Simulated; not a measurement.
A set of 12 reactions (group exchange), with CCSD(T)/CBS values in kJ/mol:

```
                                                                 reaction     ΔE
           `O[SiH2]/C=C/Cl` + `S[SiH2]Cl` → `O[SiH2][SiH](S)Cl` + `C=CCl`   13.4
                   `C=C[Si](F)(F)Cl` + SiH₄ → `C=C[Si](F)(F)[SiH3]` + HCl  117.6
                        `NC([SiH3])S` + `ClBCl` → `[SiH3]B(Cl)Cl` + `NCS`   12.2
`C#C[Si](C#C)(C#C)C#C` + `[F][ZnH]` → `C#[C][Zn][F]` + `C#C[SiH](C#C)C#C`   -1.3
                      `C[B]([AlH2])[GeH3]` + CH₄ → `C[B](C)[AlH2]` + GeH₄    7.2
                                `CC(=N)CI` + SiH₄ → `N=C([SiH3])CI` + CH₄   -8.9
                                      `NP(O)S` + `CCOC` → `OPS` + `CCOCN`   57.8
                        `CCCCCCCCCC#N` + `CCCC` → `CCCCCCCC#N` + `CCCCCC`  -13.7
                     `BC[N](B)[AlH2]` + `CCC` → `BCC(C)C` + `B[NH][AlH2]`  -44.8
                     `[CH3][GaH][NH2]` + `C=N` → `N=[CH][GaH][NH2]` + CH₄    1.9
                            `Cc1cscn1` + `C=COCC` → `C=COCCC` + `c1cscn1`   17.9
                                          `FB(F)I` + CH₄ → `CB(F)I` + H–F  125.0
```

Calculated with an electronic-structure code (gas phase, PBE0-D4/def2-TZVP geometries, no zero-point term in ΔE). CCSD(T)/CBS adds triple-zeta CCSD(T) − MP2 to the extrapolated MP2 energy (def2 sets, frozen cores). This one scheme is used for every species. DFT in def2-TZVPP. B3LYP here is the variant with VWN-RPA as its local correlation; programs differ in this. def2 core potentials past Kr. For Ga, Ge, I outer-core shells are correlated without core-valence functions, which leaves a few kJ/mol of doubt a bond. Scalar relativity is left out up to krypton. One conformer a species, not always the lowest.

(1) Give the mean, mean absolute and largest difference (level minus CCSD(T)/CBS, kJ/mol) for: r2SCAN-D4, PBE0-D4, B3LYP-D4, ωB97M-V, B2PLYP, r2SCAN, B3LYP, MP2/def2-TZVPP, CCSD/def2-TZVPP, CCSD(T)/def2-TZVPP, HF/def2-QZVPP, MP2/def2-QZVPP, HF/CBS(def2), CCSD/CBS(def2). (Estimate.)

The largest T1 diagnostic in the set is 0.018, for `[F][ZnH]` (customary mark 0.02).

CCSD(T)/CBS is a level of theory with its own doubt, and the functionals carry their triple-zeta basis error, so these figures describe this set and don't rank the functionals.

Results:

(1) Computed: 
| level | mean | mean absolute | largest |
| --- | --- | --- | --- |
| r2SCAN-D4 | 0.7 | 3.0 | 11.2 |
| PBE0-D4 | -1.3 | 3.9 | -9.5 |
| B3LYP-D4 | 0.9 | 4.0 | 11.1 |
| ωB97M-V | 1.8 | 3.3 | 8.6 |
| B2PLYP | 1.1 | 3.5 | 12.8 |
| r2SCAN | 0.5 | 3.3 | 12.0 |
| B3LYP | 0.0 | 4.8 | 16.0 |
| MP2/def2-TZVPP | 2.4 | 3.4 | 8.9 |
| CCSD/def2-TZVPP | 0.3 | 2.7 | 8.0 |
| CCSD(T)/def2-TZVPP | 0.2 | 2.1 | 6.2 |
| HF/def2-QZVPP | 2.4 | 9.3 | 24.1 |
| MP2/def2-QZVPP | 2.4 | 3.4 | 9.3 |
| HF/CBS(def2) | 2.4 | 9.3 | 24.2 |
| CCSD/CBS(def2) | 0.1 | 1.3 | 2.3 |

Wall-clock times of runs on species here (2 to 30 atoms): PBE0-D4/def2-TZVPP single point (44 runs), 0.15 to 19 s each on 2 to 5 threads, plus one NVIDIA H100 GPU for 6 of the runs; B97M-V/def2-TZVPP single point (34 runs), 0.45 to 31 s each on 2 to 5 threads, plus one NVIDIA H100 GPU for 2 of the runs; PBE0-D4/def2-TZVP relaxation (44 runs), 0.65 s to 2.2 min each on 2 to 5 threads, plus one NVIDIA H100 GPU for 7 of the runs; PBE0-D4/def2-TZVP vibrational analysis (33 runs), 1.2 s to 5.2 min each on 2 to 4 threads, plus one NVIDIA H100 GPU for 2 of the runs. They ran on various AMD EPYC, Arm Neoverse and Intel Xeon processors (where recorded). Some hosts and some GPUs were shared with other jobs. The program was a development build.
